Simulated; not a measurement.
Results of a calculation; reference values are marked as such.
Ts, 117 electrons, occupied as [Rn] 5f14 6d10 7s2 7p5 (a chosen configuration; the ground configuration is not known). Code: a radial shooting solver on a logarithmic mesh with Libxc functionals. Model: scalar-relativistic Kohn-Sham, exchange-only r2SCAN, spin-polarised, spherical densities, finite nucleus; open shells are filled with parallel spins first (spin-orbit coupling, left out, can overturn this in heavy ions); meta-GGA in the generalised Kohn-Sham scheme; Fermi nuclear charge, rms radius 6.13 fm (estimated from 0.836 A^(1/3) + 0.57 fm).

Local quantities along the radius. ELF = 1/(1 + alpha^2) is the electron localisation function; alpha = (tau - tau_W)/tau_unif compares the Pauli kinetic energy density with that of the uniform gas (summed over spins); 4 pi r^2 rho is in e/bohr; -r V(r) is the screened charge that the Kohn-Sham potential of spin up presents (atomic units); r v_xc is r times the local exchange-correlation potential of spin up (hartree bohr, multiplicative part alone). tau is taken from the large components.

| r (bohr) | ELF | alpha | 4 pi r^2 rho | -r V(r) | r v_xc |
|---|---|---|---|---|---|
| 0.001307 | 0.999 | 0.02313 | 112.1 | 115.8 | -0.2999 |
| 0.0018 | 0.999 | 0.03456 | 140.0 | 115.3 | -0.3517 |
| 0.002478 | 0.997 | 0.05583 | 166.6 | 114.6 | -0.4103 |
| 0.003386 | 0.990 | 0.09801 | 185.7 | 113.8 | -0.4736 |
| 0.004662 | 0.963 | 0.1960 | 191.8 | 112.7 | -0.5469 |
| 0.006421 | 0.840 | 0.4358 | 181.5 | 111.2 | -0.6099 |
| 0.008842 | 0.524 | 0.9524 | 162.5 | 109.1 | -0.5335 |
| 0.01208 | 0.333 | 1.415 | 156.6 | 106.7 | -0.5990 |
| 0.01664 | 0.468 | 1.066 | 184.9 | 103.5 | -0.7391 |
| 0.02291 | 0.717 | 0.6288 | 234.1 | 99.60 | -0.9584 |
| 0.03155 | 0.730 | 0.6086 | 246.5 | 94.64 | -1.064 |
| 0.0431 | 0.450 | 1.105 | 208.2 | 88.69 | -1.006 |
| 0.05936 | 0.400 | 1.225 | 205.5 | 81.59 | -1.108 |
| 0.08174 | 0.679 | 0.6869 | 249.3 | 73.57 | -1.498 |
| 0.1126 | 0.524 | 0.9534 | 207.4 | 64.30 | -1.427 |
| 0.1538 | 0.387 | 1.258 | 174.9 | 54.70 | -1.440 |
| 0.2118 | 0.696 | 0.6612 | 194.6 | 44.97 | -1.899 |
| 0.2916 | 0.422 | 1.169 | 113.1 | 35.18 | -1.478 |
| 0.4016 | 0.467 | 1.068 | 84.15 | 26.60 | -1.664 |
| 0.5487 | 0.626 | 0.7728 | 76.54 | 19.02 | -1.842 |
| 0.7556 | 0.432 | 1.147 | 42.04 | 12.59 | -1.548 |
| 1.041 | 0.551 | 0.9025 | 25.35 | 8.057 | -1.520 |
| 1.433 | 0.506 | 0.9872 | 13.34 | 4.816 | -1.319 |
| 1.958 | 0.450 | 1.105 | 6.268 | 2.875 | -1.191 |
| 2.696 | 0.571 | 0.8669 | 2.953 | 1.734 | -1.102 |
| 3.713 | 0.555 | 0.8956 | 1.095 | 1.026 | -0.8653 |
| 5.113 | 0.242 | 1.769 | 0.2296 | 0.2600 | -0.2368 |
| 6.985 | 0.024 | 6.410 | 0.02307 | 0.1117 | -0.1100 |
| 9.619 | 0.000 | 47.70 | 0.0008070 | 0.05209 | -0.05205 |

On this mesh the ELF has minima near r = 0.012, 0.051, 0.13, 0.34, 0.76, 2.0 bohr, which separate the shells, and maxima near 0.027 (0.76), 0.082 (0.68), 0.21 (0.70), 0.47 (0.64), 1.2 (0.56), 3.2 (0.60).

Self-consistent cycle (total energy in hartree, residual of the potential): 1: -52884.40065, 2e+01; 2: -52888.63396, 1e+01; 3: -52888.09688, 2e+00; 4: -52887.78111, 3e-01; 5: -52887.91721, 2e-02; 6: -52887.93618, 2e-03; 7: -52887.93676, 3e-04; 8: -52887.93691, 6e-05; 9: -52887.93690, 8e-06; 10: -52887.93690, 4e-06.

The run behind this took 0.42 s (wall time) on one thread of Arm Neoverse N1. The host was shared with other jobs.
